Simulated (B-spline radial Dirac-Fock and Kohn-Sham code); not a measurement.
**Bk⁶⁺: M5-N45N45 lines in intermediate coupling**

System: Bk⁶⁺, 1s2 2s2 2p6 3s2 3p6 3d10 4s2 4p6 4d10 4f14 5s2 5p6 5d10 5f5 6s2 6p6.

The computed values come from a radial atomic solver: multi-electron Dirac-Fock with separately optimised hole states, Breit and Lamb-shift corrections added in first order. The two-hole levels come from diagonalising the Coulomb interaction among the jj configurations; intensities are independent-particle Coulomb rates. Kinetic energies are from the vacuum level. Correlation energy is missing from these numbers. Open outer shells are spectators and are not coupled to the holes.

```
kinetic energy (eV)  J  leading jj holes (weight)  leading LS term (weight)  intensity (%)
             2058.1  0                N4N4 (0.99)                ³P0 (0.52)            0.2
             2070.9  2                N4N4 (1.00)                ³F2 (0.62)            0.5
             2122.3  4                N4N5 (1.00)                ¹G4 (0.85)           21.4
             2123.2  1                N4N5 (1.00)                ³P1 (1.00)            6.4
             2125.4  2                N4N5 (1.00)                ³P2 (0.51)            9.9
             2130.4  3                N4N5 (1.00)                ³F3 (1.00)           10.4
             2170.7  0                N5N5 (0.99)                ¹S0 (0.52)            5.6
             2181.4  2                N5N5 (1.00)                ¹D2 (0.49)           18.9
             2185.9  4                N5N5 (1.00)                ³F4 (0.85)           26.7
```

The strongest line, by its leading LS label ³F4, lies at 2185.9 eV. The mean weight of the leading component is 1.00 in jj and 0.71 in LS coupling, so jj labels describe these levels better.

Run: 55 s of CPU time on 1 thread of Neoverse-V2 (shared host), peak memory 0.62 GiB.
